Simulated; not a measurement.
A made-up structure of CH$_{3}$NSSi, closed shell:

N1  (-1.039, 1.368, 0.459)
Si2  (-1.123, -0.149, -0.326)
C3  (0.446, -0.894, -0.212)
S4  (1.492, -2.093, -0.116)
H5  (0.948, 0.012, 0.013)
H6  (-1.844, 1.969, 0.483)
H7  (2.309, -1.960, -1.218)
(Å)

It is relaxed with PBE-D4/def2-SVP and then PBE0-D4/def2-TZVP. Atoms count as bonded within 1.22 times the sum of their covalent radii (H–H: 0.88 Å). The end point is not checked to be a true minimum.

**Question.** Does its bonding change? (Judge from chemistry; the calculation decides.)

**Answer.** Computed: Yes. Formed: Si2–S4; broken: none.

Where it ends: The first stage lowers the energy by 1.51 eV in 13 steps. It ends as CH₃NSSi ([NH][Si]1[CH][SH]1):
```
7
angstrom
N -1.5443 1.0947 0.1791
Si -0.1947 0.2934 0.0795
C 1.4309 -0.0954 -0.0785
S 0.8199 -1.7742 0.0014
H 2.4728 0.1598 -0.1495
H -2.4727 0.7479 0.3499
H 0.6772 -2.1727 -1.2978
```

Labels in which every atom is bracketed show which atoms are joined, not bond orders.

For scale, one of the runs: PBE0-D4/def2-TZVP relaxation, 154 basis functions, launched by `dft run in.yaml --threads 2 --pin off --events-out ev --progress --plain --max-ram 4352MiB`. The run took about 120 s on 2 CPU threads of an Arm Neoverse V1 (shared host).
